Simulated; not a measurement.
Geometry optimisation, RKS PBE-D4/def2-SVP.

input.yaml

```yaml
crystal:
  periodic: [false, false, false]
  atoms:
    - { symbol: Zr, position_ang: [0.335793, 0.441502, -0.190862] }
    - { symbol: Cl, position_ang: [-0.433246, -0.425162, 3.352609] }
    - { symbol: O, position_ang: [1.785816, -0.154794, -1.342783] }
    - { symbol: H, position_ang: [2.08431, -0.688688, -2.095516] }
    - { symbol: "N", position_ang: [-0.913895, 1.703305, -1.200162] }
    - { symbol: H, position_ang: [-1.809771, 1.433244, -1.620465] }
    - { symbol: H, position_ang: [-0.702452, 2.667324, -1.482113] }
    - { symbol: O, position_ang: [-0.800966, -1.089404, 0.218015] }
    - { symbol: H, position_ang: [-1.041668, -1.570449, 1.028436] }
    - { symbol: O, position_ang: [1.275577, 1.562492, 1.234523] }
    - { symbol: H, position_ang: [2.217021, 1.738182, 1.397586] }
    - { symbol: H, position_ang: [0.328881, 0.607949, 2.968832] }
basis:
  gaussian: { orbitals: def2-SVP }
hamiltonian:
  xc: pbe
  dispersion: d4
relax:
  f_tol: 0.03
  max_steps: 50
```

Command:

```bash
$ dft run input.yaml --threads 4 --pin off --max-ram 5120MiB --backend cpu --events-out ev --progress --plain --runs-dir out
```

Problem. Where does it end, and by what steps?

Solution. The run ended unconverged. The force dipped under the threshold on the way, but the program's further checks kept it going. After 49 steps the energy has fallen by 0.755 eV; Cl2 moved furthest, 2.21 Å. Parted: Cl2–H12 (1.34 → 2.21 Å). Joined: Zr1–Cl2 (3.73 → 2.57 Å), O10–H12 (2.19 → 0.99 Å).

```tsv
step	energy less start (eV)	largest force component (eV/Å)	accepted
0	0.0000	0.648	yes
2	-0.1898	0.486	yes
4	-0.2160	0.115	yes
6	-0.2190	1.055	no
8	-0.2457	0.232	yes
10	-0.2553	0.244	yes
12	-0.2555	0.743	no
14	-0.2811	0.413	yes
16	-0.2955	0.090	yes
18	-0.2978	0.070	yes
20	-0.2990	0.017	yes
22	-0.3003	0.076	yes
24	-0.3018	0.159	yes
26	-0.3044	0.101	yes
28	-0.3069	0.129	yes
30	-0.3088	0.044	yes
32	-0.3093	0.270	no
34	-0.3134	0.133	yes
36	-0.3174	0.239	yes
38	-0.3271	0.228	yes
40	-0.3417	0.114	yes
42	-0.3513	0.643	yes
44	-0.4844	0.800	yes
46	-0.6801	1.037	yes
48	-0.7471	0.337	yes
49	-0.7554	0.379	yes
```

```xyz
12
Properties=species:S:1:pos:R:3
Zr 0.172 0.112 0.029
Cl 1.293 -0.960 2.079
O 1.463 -0.577 -1.236
H 2.084 -1.305 -1.386
N -0.583 1.707 -1.025
H -1.558 2.034 -1.006
H -0.034 2.344 -1.622
O -1.449 -0.909 0.278
H -1.725 -1.767 0.637
O 0.940 1.724 1.487
H 0.547 2.590 1.716
H 1.174 1.230 2.317
```

The run took 92 s on 4 threads of Arm Neoverse V2 (shared host), peak memory 0.19 GiB.
